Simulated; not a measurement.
The mean radii <r> (bohr) of the occupied orbitals of an atom or ion are listed with their occupations. Calculated with a radial shooting solver on a logarithmic mesh with Libxc functionals: Dirac Kohn-Sham, PBEsol, spin-unpolarised, spherical densities, point nucleus.

orbital  occ.      <r>
1s1/2       2  0.01082
2s1/2       2  0.04452
2p1/2       2  0.03520
2p3/2       4  0.04758
3s1/2       2   0.1172
3p1/2       2   0.1092
3p3/2       4   0.1313
3d3/2       4   0.1122
3d5/2       6   0.1184
4s1/2       2   0.2522
4p1/2       2   0.2487
4p3/2       4   0.2899
4d3/2       4   0.2821
4d5/2       6   0.2934
4f5/2       6   0.2738
4f7/2       8   0.2792
5s1/2       2   0.5053
5p1/2       2   0.5177
5p3/2       4   0.6020
5d3/2       4   0.6471
5d5/2       6   0.6743
6s1/2       2    1.077
6p1/2       2    1.173
6p3/2       4    1.414
5f5/2       6   0.8490
5f7/2       8   0.8719
6d3/2       1    1.889
7s1/2       2    2.548
6f5/2       2    5.883

Name the element and its charge. Open shells, if any, fill j = l - 1/2 first.

Answer. Z = 106, seaborgium, charge +1: Sg+ in [Rn] 5f14 6d1 7s2 6f2. The 1s radius gives Z: for a bare nucleus <r> = (2 gamma + 1)/(2Z) with gamma = sqrt(1 - (Z/c)^2), 0.0107 bohr for Z = 106, and screening makes it slightly larger (0.01082 here). The occupations add up to 105, and the charge is Z minus that.

The calculation behind this needed 0.28 s on one thread (processor not recorded).
